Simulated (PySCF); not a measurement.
# Polarisability and C₆ of U(69+) (uranium, charge +69)

[Ar] 3d5, high-spin 6S determinant. Calculation: PySCF 2.14, in an even-tempered Gaussian basis (17 s from 21 bohr⁻², ratio 2.5; 13 p from 28 bohr⁻², ratio 2.5; 7 d from 28 bohr⁻², ratio 2.5; 4 f from 100 bohr⁻², ratio 2.7; 3 g from 160 bohr⁻², ratio 2.7); the spin-free X2C one-electron Hamiltonian (Gaussian nucleus). Coupled (time-dependent) response in atomic units; α is the mean over directions.

| method | mean α (bohr³) | C₆ (like pair) | S(−4) |
| --- | --- | --- | --- |
| UHF | 0.0009149 | 3.936e-05 | 6.125e-07 |
| PBE0 | 0.0009129 | 3.938e-05 | 6.051e-07 |

S(−4) is the Cauchy moment in α(ω) = α(0) + S(−4) ω² + …

α(iu) at UHF:

```csv
u (hartree),α(iu) (bohr³)
0,0.0009149
6.00,0.0008936
12.0,0.0008376
24.0,0.0006893
36.0,0.0005634
48.0,0.0004758
60.0,0.0004155
90.0,0.0003246
120,0.0002690
180,0.0001950
300,0.0001120
```

A single London oscillator, α(iu) = α/(1 + u²/ω²), gives C₆ = (3/4) ω α². Matching the computed C₆ needs ω = 4 × 3.936e-05 / (3 × 0.0009149²) = 62.7 hartree.

For an ion, C₆ is the dispersion term alone; charge-induced terms of lower order in 1/R come first.

Spin-orbit coupling, which splits the p, d and f shells strongly at this Z, is absent. Spin-orbit coupling is strong in this species (close to jj coupling), so the high-spin LS determinant is a model state, not a physical level.
